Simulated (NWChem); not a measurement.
|  | SMILES | formula | geometry optimised at |
|---|---|---|---|
| A | [BeH][GeH3] | BeGeH4 | PBE0/def2-SVP |
| B | [SiH3][InH][SiH3] | InSi2H7 | PBE0/def2-SVP |
| C | [NH2][Cd][NH2] | CdN2H4 | PBE-D3(BJ)/def2-SVP |
| D | [F][SnH2][F] | SnH2F2 | PBE0/def2-SVP |

Task: Rank by lowest singlet excitation energy, lowest first, as NWChem gives it at PBE/def2-SVP, TDA; def2 core potentials past Kr. Flexible species stand in one conformer each, which need not be the lowest.

Result: B (3.31 eV), C (4.35 eV), A (4.87 eV), D (6.69 eV)
